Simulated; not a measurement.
Bi, configuration [Xe] 4f14 5d10 6s1.75 6p3 6d0.25 (fractional occupations, a model configuration). Calculated with a radial shooting solver on a logarithmic mesh with Libxc functionals: scalar-relativistic Kohn-Sham, LDA (Slater exchange, Perdew-Wang correlation), spin-polarised, spherical densities, finite nucleus; open shells are filled with parallel spins first (spin-orbit coupling, left out, can overturn this in heavy ions); Fermi nuclear charge, rms radius 5.5211 fm.

Unscreened Slater integrals over Kohn-Sham orbitals (eV). They are taken over the spin-up orbitals. Empty in this configuration: 7s.

integral,value
"F0(6d,6d)",1.3075
"F2(6d,6d)",0.64999
"F4(6d,6d)",0.42057
"F0(6d,6p)",1.8014
"F2(6d,6p)",0.18839
"G1(6d,6p)",0.10186
"G3(6d,6p)",0.061078
"F0(6d,6s)",1.8094
"G2(6d,6s)",0.028344
"F0(6d,5d)",1.8160
"F2(6d,5d)",0.049494
"F4(6d,5d)",0.011481
"G0(6d,5d)",0.0055851
"G2(6d,5d)",0.0066443
"G4(6d,5d)",0.0053251
"F0(6d,7s)",1.7140
"G2(6d,7s)",0.31046
"F0(6p,6p)",8.4353
"F2(6p,6p)",4.5124
"F0(6p,6s)",9.5288
"G1(6p,6s)",5.6700
"F0(6p,5d)",10.544
"F2(6p,5d)",3.1172
"G1(6p,5d)",1.1874
"G3(6p,5d)",0.99353
"F0(6p,7s)",4.5750
"G1(6p,7s)",0.55231
"F0(6s,6s)",11.371
"F0(6s,5d)",13.536
"G2(6s,5d)",2.7826
"F0(6s,7s)",4.7143
"G0(6s,7s)",0.18778
"F0(5d,5d)",19.838
"F2(5d,5d)",10.344
"F4(5d,5d)",6.9061
"F0(5d,7s)",4.8810
"G2(5d,7s)",0.17258
"F0(7s,7s)",3.6288

Derived for the open shells (J is the average intra-shell exchange parameter used in DFT+U). 6p: J = F2/5 = 0.9025 eV. 6d: Racah B = F2/49 - 5 F4/441 = 0.008497 eV, C = 35 F4/441 = 0.03338 eV, C/B = 3.93, F4/F2 = 0.647, J = (F2 + F4)/14 = 0.07647 eV.

The calculation behind this took 0.48 s of wall time on one thread (processor not recorded).
